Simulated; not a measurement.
```xyz
17

C    -0.851    1.624    0.628
C    -0.798    0.113    0.398
C    -1.782   -0.309   -0.693
Al    1.030   -0.534    0.057
N     1.326   -1.790   -1.161
N     2.409    0.127    0.955
H    -0.545    2.179   -0.265
H    -1.867    1.956    0.875
H    -0.198    1.944    1.445
H    -1.115   -0.371    1.334
H    -1.815   -1.395   -0.822
H    -2.802    0.021   -0.462
H    -1.519    0.126   -1.663
H     2.217   -2.191   -1.399
H     0.603   -2.201   -1.728
H     3.371   -0.151    0.852
H     2.336    0.851    1.650
```

Charge 0, multiplicity 1.

Q: List the B3LYP/def2-TZVPP orbital energies in eV. (An estimate is asked.)

A: The calculation gave: Occupied: -1523.08, -388.32, -388.31, -276.37, -276.35, -276.06, -111.14, -71.87, -71.71, -71.69, -22.26, -22.01, -20.93, -18.43, -15.38, -12.84, -12.56, -12.21, -11.92, -11.22, -10.80, -10.31, -10.07, -9.10, -9.00, -7.19, -6.90, -6.53. Lowest empty: -0.01, 0.60, 1.03, 1.37, 1.88, 2.33, 2.56, 2.67.

B3LYP here is the variant with VWN-RPA as its local correlation; programs differ in this.
